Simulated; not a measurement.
Consider the isomerisation: `C[C@H]1[SiH2][C@@H]1Cl` → `C[Si]1(Cl)CC1`.

Computed with an electronic-structure code on PBE0-D4/def2-TZVP structures; ΔE is electronic, products minus reactants. CCSD(T)/CBS adds triple-zeta CCSD(T) − MP2 to the extrapolated MP2 energy (def2 sets, frozen cores). DFT in def2-TZVPP.

```json
{"level": "ωB97X-V", "ΔE (kJ/mol)": "-207.7"}
{"level": "PBE", "ΔE (kJ/mol)": "-201.3"}
{"level": "HF/def2-TZVPP", "ΔE (kJ/mol)": "-215.7"}
{"level": "HF/CBS(def2)", "ΔE (kJ/mol)": "-215.6"}
```

Task: What does CCSD(T)/CBS give? (Best estimate.)

Result: the program gave: -208.6 kJ/mol. The listed levels differ from it by 0.9, 7.3, -7.1, -7.0 kJ/mol.

Largest T1 diagnostic among the species: 0.011.

From PBE to PBE0 (25 % exact exchange), in def2-TZVPP and without D4, ΔE moves by −7.3 kJ/mol.

CCSD(T)/CBS has its own doubt, a few kJ/mol and more with outer-core shells, so smaller differences from it don't rank the levels.

Wall times of runs on species here (12 atoms): PBE0-D4/def2-TZVPP single point (2 runs), 3 to 4.1 s each; PBE0-D4/def2-TZVP vibrational analysis, 11 min. They ran on 4 threads of Arm Neoverse V2 (where recorded). Some hosts were shared with other jobs. The program was a development build.
